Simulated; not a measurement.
Stepwise reaction of `[CH3][Sc]([CH3])[CH3]` with water, as a gas-phase model of exchange steps in deposition or etching. ΔE in kJ/mol.

Program: an electronic-structure code. Geometries: PBE0-D4/def2-TZVP. ΔE: electronic, gas phase. CBS: MP2 limit from def2 TZ/QZ plus the TZ coupled-cluster correction, frozen cores. This one scheme is used for every species. DFT in def2-TZVPP. B3LYP here is the variant with VWN-RPA as its local correlation; programs differ in this. For Sc outer-core shells are correlated without core-valence functions, which leaves a few kJ/mol of doubt a bond. Scalar relativity is left out up to krypton. One conformer a species, not always the lowest.

| step | reaction | PBE-D4 | B3LYP-D4 | ωB97M-V | CCSD(T)/CBS |
| --- | --- | --- | --- | --- | --- |
| 2 | `[CH3][Sc]([CH3])[OH]` + H₂O → `[CH3][Sc]([OH])[OH]` + CH₄ | -203.2 | -210.6 | -204.4 | -200.8 |
| 3 | `[CH3][Sc]([OH])[OH]` + H₂O → `[OH][Sc]([OH])[OH]` + CH₄ | -193.5 | -200.9 | -194.2 | -190.2 |

Task: Give the row of step 1, `[CH3][Sc]([CH3])[CH3]` + H₂O → `[CH3][Sc]([CH3])[OH]` + CH₄. (An estimate is asked.)

Result: Computed: 
```json
{"step": "1", "reaction": "`[CH3][Sc]([CH3])[CH3]` + H₂O → `[CH3][Sc]([CH3])[OH]` + CH₄", "PBE-D4": "-201.6", "B3LYP-D4": "-211.2", "ωB97M-V": "-208.6", "CCSD(T)/CBS": "-205.6"}
```

Task: By hand: ΔE of the 3 steps together at CCSD(T)/CBS.

Result: (-205.6) + (-200.8) + (-190.2) = -596.6 kJ/mol, or -198.9 kJ/mol a step.

In ΔE each step is higher than the one before. All are downhill at CCSD(T)/CBS. PBE-D4 differs from CCSD(T)/CBS by -3.3 to 4.0 kJ/mol a step. Isolated molecules leave out the surface, adducts and barriers. Largest T1 diagnostic: 0.016.

Wall times of runs on species here (3 to 13 atoms): PBE-D4/def2-TZVPP single point (6 runs), 0.25 to 3.4 s each; B3LYP-D4/def2-TZVPP single point (6 runs), 0.25 to 6.5 s each; PBE0-D4/def2-TZVP relaxation (6 runs), 0.8 s to 1.9 min each; CCSD(T)/def2-TZVPP single point (6 runs), 0.3 s to 2.7 min each. They ran on 2 to 4 threads of various Arm Neoverse and Intel Xeon processors (where recorded). Some hosts were shared, so the times are rough. The program was a development build.
